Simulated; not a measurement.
`FC(F)(F)[O][GeH3]` + `C=N` → `C=[N][GeH3]` + `OC(F)(F)F` at 400 K and 1 bar (ligand exchange at a Ge–O bond).

Gas-phase electronic energies from the program, PBE0-D4/def2-TZVP geometries. CCSD(T)/CBS is the MP2 limit (def2-TZVPP, def2-QZVPP) plus CCSD(T) − MP2 in def2-TZVPP, frozen cores. This one scheme is used for every species. For Ge outer-core shells are correlated without core-valence functions, which leaves a few kJ/mol of doubt a bond. Scalar relativity is left out up to krypton. One conformer a species, not always the lowest.

| species | CCSD(T)/CBS energy (Eh) | H − E (kJ/mol) | S (J/(mol·K)) |
| --- | --- | --- | --- |
| `FC(F)(F)[O][GeH3]` | -2490.53861 | 144.6 | 395.4 |
| `C=N` | -94.52360 | 119.4 | 238.9 |
| `C=[N][GeH3]` | -2171.83462 | 164.0 | 318.9 |
| `OC(F)(F)F` | -413.21409 | 98.5 | 312.1 |

H − E and S are ideal-gas, rigid-rotor, harmonic terms from PBE0-D4/def2-TZVP, for one conformer and one mirror image of each species. 1 Eh = 2625.50 kJ/mol, R = 8.31446 J/(mol·K).

By hand: ΔE, ΔH, ΔS and ΔG.

ΔE = (-2171.83462) + (-413.21409) − (-2490.53861) − (-94.52360) = 0.01350 Eh = 35.4 kJ/mol. Δ(H − E) = 164.0 + 98.5 − 144.6 − 119.4 = -1.5, so ΔH = 33.9 kJ/mol. ΔS = 318.9 + 312.1 − 395.4 − 238.9 = -3.3 J/(mol·K). ΔG = 33.9 − 400 × (-3.3)/1000 = 35.2 kJ/mol.

By hand: the equilibrium constant, and the temperature at which ΔG would vanish if ΔH and ΔS stayed fixed.

log₁₀ K = −ΔG/(RT ln 10) = -4.6. ΔH and −TΔS have one sign here, so there is no such temperature. One of them is within its doubt of zero, so this could turn.

The number of gas molecules stays the same, so ΔS is small and ΔH decides. A doubt of 5 kJ/mol in ΔE shifts log₁₀ K by 0.7 here. Other conformers and mirror images would add mixing entropy, several J/(mol·K) or more a flexible species. Modes under 60 cm⁻¹, often nearly free rotors, make the harmonic entropy too high. These are equilibria of isolated gas molecules and say nothing of rates. Largest T1 diagnostic: 0.013 (customary marks: 0.02 for closed shells, 0.045 for open ones).

Wall times of runs on species here (5 to 9 atoms): PBE0-D4/def2-TZVPP single point (4 runs), 0.8 to 3.6 s each on 2 to 4 threads; PBE0-D4/def2-TZVP relaxation (4 runs), 8.5 to 54 s each on 2 to 4 threads; MP2/def2-QZVPP single point (3 runs), 11 to 28 s each on 2 to 4 threads; CCSD(T)/def2-QZVPP single point, 21 s on 2 threads; CCSD(T)/def2-TZVPP single point (4 runs), 2.5 s to 6.7 min each on 2 to 4 threads; PBE0-D4/def2-TZVP vibrational analysis (4 runs), 11 s to 3.1 min each on 2 to 4 threads. They ran on Arm Neoverse V1 or Intel Xeon Platinum 8175M (where recorded). Some hosts were shared, so the times are rough. The program was a development build.
